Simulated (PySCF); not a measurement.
PySCF job for B(F)(Br)(vinyl) (C2H3BBrF), SMILES FB(C=C)Br, PBE0/def2-TZVP. The structure is a stationary point at PBE0-D3(BJ)/def2-SVP. The structure was generated by enumeration, and PubChem lists no compound with its InChIKey, so it may never have been made. One conformer was computed; it need not be the lowest.

```python
import numpy as np
from pyscf import gto, scf, dft, lo
from pyscf.data import radii
from pyscf.prop.polarizability import rks as pol

mol = gto.M(
    atom='''
    B     0.70257088    0.53504909    0.00000000
    F     2.01573596    0.40521376   -0.00000000
    Br   -0.32646749   -1.09006380   -0.00000000
    C     0.05426587    1.93716955   -0.00000000
    C    -1.26872171    2.15395640    0.00000000
    H     0.73045008    2.80137345    0.00000000
    H    -1.69389754    3.16280587    0.00000000
    H    -1.97793350    1.31912857   -0.00000000
    ''',
    basis='def2-TZVP',
    charge=0,
    spin=0,
    symmetry=True,
    max_memory=1600,
    verbose=4,
)
mf = dft.RKS(mol, xc='pbe0').density_fit(auxbasis='def2-universal-jkfit')
mf.grids.level = 3
mf.conv_tol = 1e-10
mf.max_cycle = 100
mf.kernel()
mf.analyze()

# [left out here: the lines that compute and print the populations, bond orders and multipoles]
```

It prints:

```
PySCF version 2.14.0

[INPUT] verbose = 4
[INPUT] num. atoms = 8
[INPUT] num. electrons = 64
[INPUT] charge = 0
[INPUT] spin (= nelec alpha-beta = 2S) = 0
[INPUT] symmetry True subgroup None
[INPUT] Mole.unit = angstrom
[INPUT] Symbol           X                Y                Z      unit          X                Y                Z       unit  Magmom
[INPUT]  1 B      0.702570880000   0.535049090000   0.000000000000 AA    1.327666546295   1.011096243298   0.000000000000 Bohr   0.0
[INPUT]  2 F      2.015735960000   0.405213760000   0.000000000000 AA    3.809188903837   0.765743028305   0.000000000000 Bohr   0.0
[INPUT]  3 Br    -0.326467490000  -1.090063800000   0.000000000000 AA   -0.616934144674  -2.059922040303   0.000000000000 Bohr   0.0
[INPUT]  4 C      0.054265870000   1.937169550000   0.000000000000 AA    0.102547632211   3.660719906347   0.000000000000 Bohr   0.0
[INPUT]  5 C     -1.268721710000   2.153956400000   0.000000000000 AA   -2.397536560190   4.070387680254   0.000000000000 Bohr   0.0
[INPUT]  6 H      0.730450080000   2.801373450000   0.000000000000 AA    1.380350598867   5.293828593128   0.000000000000 Bohr   0.0
[INPUT]  7 H     -1.693897540000   3.162805870000   0.000000000000 AA   -3.201002433674   5.976836879467   0.000000000000 Bohr   0.0
[INPUT]  8 H     -1.977933500000   1.319128570000   0.000000000000 AA   -3.737752607602   2.492791720389   0.000000000000 Bohr   0.0

nuclear repulsion = 281.106071029953
point group symmetry = Cs
symmetry origin: [-3.24796667e-09 -3.54323650e-09  0.00000000e+00]
symmetry axis x: [ 1.00000000e+00 -5.02941151e-09  0.00000000e+00]
symmetry axis y: [5.02941151e-09 1.00000000e+00 0.00000000e+00]
symmetry axis z: [0. 0. 1.]
num. orbitals of irrep A' = 131
num. orbitals of irrep A" = 59
number of shells = 72
number of NR pGTOs = 311
number of NR cGTOs = 190
basis = def2-TZVP
ecp = {}


[settings echo left out]
init E= -2775.8809269584
HOMO (A") = -0.327405220268288  LUMO (A") = -0.125201617475478  gap/eV = 5.50224
cycle= 1 E= -2776.4540375388  delta_E= -0.573  |g|= 0.554  |ddm|= 2.29
HOMO (A") = -0.280846776866987  LUMO (A") = -0.0577109386263714  gap/eV = 6.07184
cycle= 2 E= -2776.41650923944  delta_E= 0.0375  |g|= 0.75  |ddm|= 0.669
HOMO (A") = -0.301364907745286  LUMO (A") = -0.0692409738056998  gap/eV = 6.31641
cycle= 3 E= -2776.50079833756  delta_E= -0.0843  |g|= 0.0996  |ddm|= 0.407
HOMO (A") = -0.310923411278972  LUMO (A") = -0.0736959095710183  gap/eV = 6.45529
cycle= 4 E= -2776.50223929013  delta_E= -0.00144  |g|= 0.0248  |ddm|= 0.0664
HOMO (A") = -0.308461616764305  LUMO (A") = -0.0719648596647389  gap/eV = 6.43540
cycle= 5 E= -2776.50237730647  delta_E= -0.000138  |g|= 0.00642  |ddm|= 0.0206
HOMO (A") = -0.308800328249909  LUMO (A") = -0.0721429870110377  gap/eV = 6.43977
cycle= 6 E= -2776.50238683211  delta_E= -9.53e-06  |g|= 0.00118  |ddm|= 0.00522
HOMO (A") = -0.308797728209182  LUMO (A") = -0.0721511337020342  gap/eV = 6.43948
cycle= 7 E= -2776.50238708955  delta_E= -2.57e-07  |g|= 0.000637  |ddm|= 0.00112
HOMO (A") = -0.308790475379059  LUMO (A") = -0.0721370164873036  gap/eV = 6.43967
cycle= 8 E= -2776.50238719891  delta_E= -1.09e-07  |g|= 7.54e-05  |ddm|= 0.000423
HOMO (A") = -0.308787790240013  LUMO (A") = -0.0721356896620406  gap/eV = 6.43963
cycle= 9 E= -2776.50238720029  delta_E= -1.38e-09  |g|= 1.74e-05  |ddm|= 7.01e-05
HOMO (A") = -0.308789888872091  LUMO (A") = -0.0721379580620489  gap/eV = 6.43963
cycle= 10 E= -2776.50238720036  delta_E= -6.82e-11  |g|= 5.02e-06  |ddm|= 1.67e-05
HOMO (A") = -0.308789102806475  LUMO (A") = -0.0721365865213457  gap/eV = 6.43964
Extra cycle  E= -2776.50238720036  delta_E= -9.09e-13  |g|= 5.76e-06  |ddm|= 8.66e-06
converged SCF energy = -2776.50238720036
**** SCF Summaries ****
Total Energy =                       -2776.502387200357589
Nuclear Repulsion Energy =             281.106071029952659
One-electron Energy =                -4419.000109570159111
Two-electron Energy =                 1361.391651339848750
Two-electron Coulomb Energy =         1478.720100251556232
DFT Exchange-Correlation Energy =     -117.328448911707582
HOMO-LUMO gap [eV] =                     6.439642973238998
Wave-function symmetry = A'
occupancy for each irrep:     A'   A"
                              25    7
**** MO energy ****
MO #1 (A' #1), energy= -483.260112311575 occ= 2
MO #2 (A' #2), energy= -62.6605291912627 occ= 2
MO #3 (A' #3), energy= -56.4330522200532 occ= 2
MO #4 (A" #1), energy= -56.4314622525986 occ= 2
MO #5 (A' #4), energy= -56.4309014934095 occ= 2
MO #6 (A' #5), energy= -24.7924767429812 occ= 2
MO #7 (A' #6), energy= -10.2592169121233 occ= 2
MO #8 (A' #7), energy= -10.2357752774598 occ= 2
MO #9 (A' #8), energy= -8.7798148537184 occ= 2
MO #10 (A' #9), energy= -6.88067906063188 occ= 2
MO #11 (A' #10), energy= -6.58753225269342 occ= 2
MO #12 (A" #2), energy= -6.58224628806311 occ= 2
MO #13 (A' #11), energy= -6.5805140252099 occ= 2
MO #14 (A' #12), energy= -2.67409182373204 occ= 2
[...]
pop of  0 B 3pz           0.00217
pop of  0 B 4px           0.00202
pop of  0 B 4py           0.00083
pop of  0 B 4pz           0.00020
pop of  0 B 3dxy          0.00475
pop of  0 B 3dyz          0.00211
pop of  0 B 3dz^2         0.00155
pop of  0 B 3dxz          0.00445
pop of  0 B 3dx2-y2       0.00226
pop of  0 B 4dxy          0.00113
pop of  0 B 4dyz          0.00002
pop of  0 B 4dz^2         0.00009
pop of  0 B 4dxz          0.00054
pop of  0 B 4dx2-y2       0.00103
pop of  0 B 4f-3          0.00051
pop of  0 B 4f-2          0.00006
pop of  0 B 4f-1          0.00076
pop of  0 B 4f+0          0.00064
pop of  0 B 4f+1          0.00058
pop of  0 B 4f+2          0.00013
pop of  0 B 4f+3          0.00109
pop of  1 F 1s            1.99997
pop of  1 F 2s            1.76919
pop of  1 F 3s            0.00262
pop of  1 F 4s            0.00077
pop of  1 F 5s            0.00002
pop of  1 F 2px           1.73144
pop of  1 F 2py           1.92209
pop of  1 F 2pz           1.82848
pop of  1 F 3px           0.00026
pop of  1 F 3py           0.00447
pop of  1 F 3pz           0.00102
pop of  1 F 4px           0.00052
pop of  1 F 4py           0.00027
pop of  1 F 4pz           0.00033
pop of  1 F 3dxy          0.00145
pop of  1 F 3dyz          0.00004
pop of  1 F 3dz^2         0.00128
pop of  1 F 3dxz          0.00170
pop of  1 F 3dx2-y2       0.00393
pop of  1 F 4dxy          0.00014
pop of  1 F 4dyz          0.00001
pop of  1 F 4dz^2         0.00021
pop of  1 F 4dxz          0.00017
pop of  1 F 4dx2-y2       0.00061
pop of  1 F 4f-3          0.00007
pop of  1 F 4f-2          0.00000
pop of  1 F 4f-1          0.00000
pop of  1 F 4f+0          0.00002
pop of  1 F 4f+1          0.00010
pop of  1 F 4f+2          0.00005
pop of  1 F 4f+3          0.00019
pop of  2 Br 1s           1.99997
pop of  2 Br 2s           1.99930
pop of  2 Br 3s           1.99831
pop of  2 Br 4s           1.87827
pop of  2 Br 5s           0.00321
pop of  2 Br 6s           0.00183
pop of  2 Br 2px          1.99998
pop of  2 Br 2py          1.99998
pop of  2 Br 2pz          1.99998
pop of  2 Br 3px          1.99979
pop of  2 Br 3py          1.99975
pop of  2 Br 3pz          1.99979
pop of  2 Br 4px          1.79112
pop of  2 Br 4py          1.55356
pop of  2 Br 4pz          1.84883
pop of  2 Br 5px          0.00340
pop of  2 Br 5py          0.00312
pop of  2 Br 5pz          0.00066
pop of  2 Br 6px          0.00024
pop of  2 Br 6py          0.00028
pop of  2 Br 6pz          0.00024
pop of  2 Br 3dxy         1.99992
pop of  2 Br 3dyz         1.99994
pop of  2 Br 3dz^2        1.99994
pop of  2 Br 3dxz         1.99995
pop of  2 Br 3dx2-y2      1.99993
pop of  2 Br 4dxy         0.00501
pop of  2 Br 4dyz         0.00186
pop of  2 Br 4dz^2        0.00188
pop of  2 Br 4dxz         0.00057
pop of  2 Br 4dx2-y2      0.00222
pop of  2 Br 5dxy         0.00014
pop of  2 Br 5dyz         0.00011
pop of  2 Br 5dz^2        0.00006
pop of  2 Br 5dxz         0.00006
pop of  2 Br 5dx2-y2      0.00055
pop of  2 Br 6dxy         0.00002
pop of  2 Br 6dyz         0.00001
pop of  2 Br 6dz^2        0.00002
pop of  2 Br 6dxz         0.00001
pop of  2 Br 6dx2-y2      0.00003
pop of  2 Br 4f-3         0.00025
pop of  2 Br 4f-2         0.00018
pop of  2 Br 4f-1         0.00022
pop of  2 Br 4f+0         0.00010
pop of  2 Br 4f+1         0.00009
pop of  2 Br 4f+2         0.00007
pop of  2 Br 4f+3         0.00068
pop of  3 C 1s            1.99991
pop of  3 C 2s            1.00706
pop of  3 C 3s            0.00359
pop of  3 C 4s            0.00077
pop of  3 C 5s            0.00008
pop of  3 C 2px           1.08131
pop of  3 C 2py           1.14149
pop of  3 C 2pz           0.98660
pop of  3 C 3px           0.00508
pop of  3 C 3py           0.00316
pop of  3 C 3pz           0.00175
pop of  3 C 4px           0.00100
pop of  3 C 4py           0.00047
pop of  3 C 4pz           0.00005
pop of  3 C 3dxy          0.00081
pop of  3 C 3dyz          0.00007
pop of  3 C 3dz^2         0.00227
pop of  3 C 3dxz          0.00064
pop of  3 C 3dx2-y2       0.00169
pop of  3 C 4dxy          0.00059
pop of  3 C 4dyz          0.00005
pop of  3 C 4dz^2         0.00014
pop of  3 C 4dxz          0.00008
pop of  3 C 4dx2-y2       0.00034
pop of  3 C 4f-3          0.00029
pop of  3 C 4f-2          0.00002
pop of  3 C 4f-1          0.00037
pop of  3 C 4f+0          0.00026
pop of  3 C 4f+1          0.00047
pop of  3 C 4f+2          0.00002
pop of  3 C 4f+3          0.00111
pop of  4 C 1s            1.99991
pop of  4 C 2s            1.03945
pop of  4 C 3s            0.00369
pop of  4 C 4s            0.00073
pop of  4 C 5s            0.00007
pop of  4 C 2px           1.08984
pop of  4 C 2py           1.12781
pop of  4 C 2pz           0.88232
pop of  4 C 3px           0.00556
pop of  4 C 3py           0.00384
pop of  4 C 3pz           0.00163
pop of  4 C 4px           0.00085
pop of  4 C 4py           0.00045
pop of  4 C 4pz           0.00024
pop of  4 C 3dxy          0.00120
pop of  4 C 3dyz          0.00006
pop of  4 C 3dz^2         0.00217
pop of  4 C 3dxz          0.00074
pop of  4 C 3dx2-y2       0.00219
pop of  4 C 4dxy          0.00050
pop of  4 C 4dyz          0.00001
pop of  4 C 4dz^2         0.00005
pop of  4 C 4dxz          0.00005
pop of  4 C 4dx2-y2       0.00015
pop of  4 C 4f-3          0.00029
pop of  4 C 4f-2          0.00000
pop of  4 C 4f-1          0.00041
pop of  4 C 4f+0          0.00016
pop of  4 C 4f+1          0.00042
pop of  4 C 4f+2          0.00000
pop of  4 C 4f+3          0.00091
pop of  5 H 1s            0.85825
pop of  5 H 2s            0.00541
pop of  5 H 3s            0.00246
pop of  5 H 2px           0.00033
pop of  5 H 2py           0.00050
pop of  5 H 2pz           0.00015
pop of  6 H 1s            0.85880
pop of  6 H 2s            0.00566
pop of  6 H 3s            0.00261
pop of  6 H 2px           0.00017
pop of  6 H 2py           0.00075
pop of  6 H 2pz           0.00014
pop of  7 H 1s            0.85743
pop of  7 H 2s            0.00537
pop of  7 H 3s            0.00265
pop of  7 H 2px           0.00043
pop of  7 H 2py           0.00059
pop of  7 H 2pz           0.00015
 [note: PySCF takes these on meta-Lowdin orbitals]
 ** Mulliken atomic charges  **
charge of    0B =      0.37593
charge of    1F =     -0.27139
charge of    2Br =     -0.09546
charge of    3C =     -0.24154
charge of    4C =     -0.16571
charge of    5H =      0.13290
charge of    6H =      0.13187
charge of    7H =      0.13339
Dipole moment(X, Y, Z, Debye): -1.14419,  1.79141,  0.00000
Mulliken charges [ 0.3263 -0.207  -0.1155 -0.2431 -0.1789  0.1279  0.141   0.1494] spin [0. 0. 0. 0. 0. 0. 0. 0.]
lowdin charges [-1.0226  0.352   0.5125 -0.1519 -0.1171  0.1645  0.1287  0.1338] spin [0. 0. 0. 0. 0. 0. 0. 0.]
meta_lowdin charges [ 0.3759 -0.2714 -0.0955 -0.2415 -0.1657  0.1329  0.1319  0.1334] spin [0. 0. 0. 0. 0. 0. 0. 0.]
IAO charges [ 0.409  -0.298  -0.0598 -0.3182 -0.2209  0.1643  0.162   0.1616] spin [0. 0. 0. 0. 0. 0. 0. 0.]
bond order B1-F2: Mayer 1.230, Wiberg (Lowdin) 2.101
bond order B1-Br3: Mayer 1.264, Wiberg (Lowdin) 2.013
bond order B1-C4: Mayer 1.092, Wiberg (Lowdin) 1.273
bond order Br3-C4: Mayer -0.017, Wiberg (Lowdin) 0.121
bond order B1-C5: Mayer 0.098, Wiberg (Lowdin) 0.368
bond order C4-C5: Mayer 1.849, Wiberg (Lowdin) 2.081
bond order B1-H6: Mayer 0.010, Wiberg (Lowdin) 0.114
bond order C4-H6: Mayer 0.933, Wiberg (Lowdin) 0.794
bond order C5-H6: Mayer 0.001, Wiberg (Lowdin) 0.109
bond order C4-H7: Mayer 0.008, Wiberg (Lowdin) 0.113
bond order C5-H7: Mayer 0.947, Wiberg (Lowdin) 0.891
bond order C4-H8: Mayer 0.004, Wiberg (Lowdin) 0.110
bond order C5-H8: Mayer 0.942, Wiberg (Lowdin) 0.878
dipole / D [-1.1442  1.7914  0.    ] traceless quadrupole (Buckingham) / D A [[-2.0547 -1.4156  0.    ]
 [-1.4156  4.746   0.    ]
 [ 0.      0.     -2.6913]]
ESP charges [ 0.3216 -0.1929 -0.1222 -0.1386 -0.3683  0.1362  0.195   0.1692]
Isotropic polarizability 56.2808576494
Polarizability anisotropy 27.2500757465
```

Self-consistency was reached. The polarizabilities are in bohr³; the printed anisotropy uses only the diagonal elements of the tensor and leaves out the xy element (−2.88 bohr³), so it is slightly below the rotationally invariant value.

Cost: around 50 core-seconds (rough).
